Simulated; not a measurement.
Starting geometry of a relaxation: Ge(OH)4 (intended: SMILES [OH][Ge]([OH])([OH])[OH]), torsions set: O1-Ge2-O3-H7 = 90 deg, O1-Ge2-O4-H8 = 90 deg.

```xyz
9

O      0.4449     1.4328    -0.7228
Ge     0.0131     0.0484     0.2077
O     -1.1602     0.3671     1.4283
O     -0.6712    -1.1172    -0.8625
O      1.4495    -0.4848     0.9852
H     -0.1869     1.7160    -1.3806
H     -2.0716     0.2635     1.1592
H     -0.0503    -1.7304    -1.2529
H      2.2327    -0.4953     0.4382
```
Charge 0, spin multiplicity 1.

Level of theory: PBE/def2-TZVP, restricted.

After 16 energy evaluations the energy has fallen by 36.87 kJ/mol and the intended bonds are there. The end point (S4): minimum. The set torsions now read 153, 90°.

Final geometry:
```xyz
9

O      0.5970     1.3756    -0.9630
Ge    -0.0001     0.0001    -0.0003
O     -1.2012     0.6812     1.1260
O     -0.8421    -1.3009    -0.8799
O      1.4462    -0.7557     0.7156
H     -0.0909     2.0614    -1.0247
H     -1.8537     0.0007     1.3676
H     -0.2015    -1.9726    -1.1727
H      2.1464    -0.0897     0.8312
```

Bonds are judged by distance (1.2 times the sum of covalent radii, 1.32 for bridging hydrogen, 1.5 where pieces are held stiffly; atoms across a flat four-ring of two O, N, S or halogen bridges, and doubly bridged s-block atoms, are not joined).
